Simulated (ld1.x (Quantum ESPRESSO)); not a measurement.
At: one change to a TM semilocal potential, before and after

| Item | Value |
| --- | --- |
| Element | astatine |
| Generator | ld1.x (Quantum ESPRESSO) 7.5 |
| Type | norm-conserving Troullier–Martins (semilocal form) |
| Functional | PBE |
| Relativity | scalar-relativistic |
| Frozen core | [Xe] 4f14 |
| Valence charge | 17 |
| Reference configuration | 5d10 6s2 6p5 |
| Partial waves | 6s (bound): rc 1.85 bohr; 6p (bound): rc 1.60 bohr; 5d (bound): rc 1.35 bohr |
| Local potential | the d channel |
| Core correction | none |

Change: all radii scaled by about 1.07 (s 1.98, p 1.70, d 1.44 bohr).

Cutoffs: the cutoffs (Ry, on a coarse ladder) from which the occupation-weighted sum of valence levels, in a spherical-Bessel basis at the reference potential, stays within 10 and 1 mRy of its value at 400 Ry; they do not see the model core or the augmentation charge, which bear on the density cutoff. Errors are all-electron minus pseudo energies relative to the spin-unpolarised reference configuration.

Task: Predict the effect on cutoff, ghosts and configuration errors.

Result: The potential gets softer (90 Ry and 160 Ry → 70 Ry and 120 Ry); of the 7 tests that both files solve, the error grows in 1 and shrinks in 6 by more than 15 % and 0.3 meV (median size 19.8 → 8.6 meV); neither file shows a bound ghost. A larger radius leaves more room for a smooth pseudo-wave, so fewer plane waves are needed. A semilocal file is local in each channel, so a ghost entry of none says nothing of the separable form that plane-wave codes build from it.

```csv
quantity,base,changed
"cutoff, loose",90 Ry,70 Ry
"cutoff, tight",160 Ry,120 Ry
loose cutoff by channel (10 mRy a level),"s 30 Ry, p 45 Ry, d 50 Ry","s 25 Ry, p 35 Ry, d 50 Ry"
bound ghosts,none,none
"error for 5d10 6s2 6p4, meV [ΔE 10.48 eV]",+2.1,-0.3
"error for 5d10 6s2 6p3, meV [ΔE 29.19 eV]",+20,+8.6
"error for 5d10 6s2 6p2, meV [ΔE 56.81 eV]",+53,+26
"error for 5d10 6s1 6p6, meV [ΔE 12.87 eV]",+2.3,+1.5
"error for 5d10 6s2 6p1, meV [ΔE 93.93 eV]",+78,+42
"error for 5d10 6s2 6p4.5, meV [ΔE 4.27 eV]",-0.5,-1.0
"error for 5d9 6s2 6p5, meV [ΔE 46.37 eV]",+222,+62
```

Run times: of two timed runs behind this, the shorter needed 1.4 s of wall time and the longer 2.8 s, on one thread (processor not recorded).
